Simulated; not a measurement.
Results of a calculation; reference values are marked as such.
At, configuration [Hg] 6p4.75 6d0.25 (fractional occupations, a model configuration).

Code: a radial shooting solver on a logarithmic mesh with Libxc functionals. Model: Dirac Kohn-Sham, PBE, spin-unpolarised, spherical densities, finite nucleus; open shells are shared between the two j in proportion to 2j + 1; Fermi nuclear charge, rms radius 5.5391 fm.

Energy parts (Ry):
| part | energy |
|---|---|
| total | -45838.9251 |
| kinetic | 54041.1168 |
| electron-nucleus | -116555.6914 |
| Hartree | 17506.6876 |
| exchange-correlation | -831.0381 |

Orbitals (lengths in bohr, moments of r in powers of bohr; r(90%) holds 90 % of the orbital's charge):
| orbital | occ. | eigenvalue (Ry) | r(90%) |
|---|---|---|---|
| 1s1/2 | 2 | -7031.827 | 0.0281 |
| 2s1/2 | 2 | -1273.787 | 0.100 |
| 2p1/2 | 2 | -1225.622 | 0.0872 |
| 2p3/2 | 4 | -1034.548 | 0.0995 |
| 3s1/2 | 2 | -310.8327 | 0.244 |
| 3p1/2 | 2 | -288.8632 | 0.235 |
| 3p3/2 | 4 | -245.7905 | 0.259 |
| 3d3/2 | 4 | -209.7839 | 0.233 |
| 3d5/2 | 6 | -200.7252 | 0.239 |
| 4s1/2 | 2 | -73.28590 | 0.521 |
| 4p1/2 | 2 | -63.61679 | 0.527 |
| 4p3/2 | 4 | -52.86085 | 0.576 |
| 4d3/2 | 4 | -37.12986 | 0.595 |
| 4d5/2 | 6 | -35.12379 | 0.610 |
| 4f5/2 | 6 | -14.62696 | 0.653 |
| 4f7/2 | 8 | -14.14967 | 0.662 |
| 5s1/2 | 2 | -13.76572 | 1.12 |
| 5p1/2 | 2 | -10.30831 | 1.20 |
| 5p3/2 | 4 | -8.11853 | 1.32 |
| 5d3/2 | 4 | -3.19413 | 1.64 |
| 5d5/2 | 6 | -2.90645 | 1.70 |
| 6s1/2 | 2 | -1.53296 | 2.83 |
| 6p1/2 | 1.58333 | -0.76442 | 3.48 |
| 6p3/2 | 3.16667 | -0.53972 | 4.04 |
| 6d3/2 | 0.1 | -0.02033 | 29.9 |
| 6d5/2 | 0.15 | -0.02024 | 30.0 |

The highest occupied level is 6d5/2 at -0.275 eV. The electron density at the nucleus is 3.503e+06 e/bohr^3.

Empty levels of this run are not shown, since the potential may be unsettled where no density lies.

Run time: the run behind this needed 0.48 s of wall time on one thread (processor not recorded).
